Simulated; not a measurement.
A made-up structure of C2H4BO (charge -1), singlet:

C1  (-0.897, 1.266, -0.248)
B2  (-0.086, 0.074, -0.198)
C3  (0.777, -1.040, 0.426)
O4  (0.460, -0.952, -0.998)
H5  (0.593, -1.414, -1.841)
H6  (-1.126, 1.849, 0.642)
H7  (0.355, -1.928, 0.907)
H8  (1.845, -0.926, 0.637)
(Å)

It is relaxed with PBE-D4/def2-SVPD and then PBE0-D4/def2-TZVPD. Atoms count as bonded within 1.22 times the sum of their covalent radii (H–H: 0.88 Å). The end point is not checked to be a true minimum.

Problem. Does its bonding change? (Judge from chemistry; the calculation decides.)

Solution. Computed: Yes. Formed: none; broken: B2–O4.

Where it ends: The first stage lowers the energy by 3.20 eV in 12 steps. It ends as C₂H₄BO ([CH][B][CH2][OH]), total charge -1:
```csv
atom,x (Å),y (Å),z (Å)
C1,-0.8667,1.4348,0.4871
B2,-0.1931,0.3376,0.1865
C3,0.6277,-0.9720,-0.0414
O4,0.7086,-1.3757,-1.4320
H5,1.2297,-2.1832,-1.4570
H6,-1.4185,2.3275,0.7017
H7,0.1819,-1.7978,0.5372
H8,1.6519,-0.8431,0.3456
```

Labels in which every atom is bracketed show which atoms are joined, not bond orders.

For scale, one of the runs: PBE0-D4/def2-TZVPD relaxation, 187 basis functions, launched by `dft run in.yaml --threads 2 --pin off --events-out ev --progress --plain --max-ram 4352MiB`. Hardware: 2 CPU threads of an Arm Neoverse V2, shared host. Wall time about 26 s.
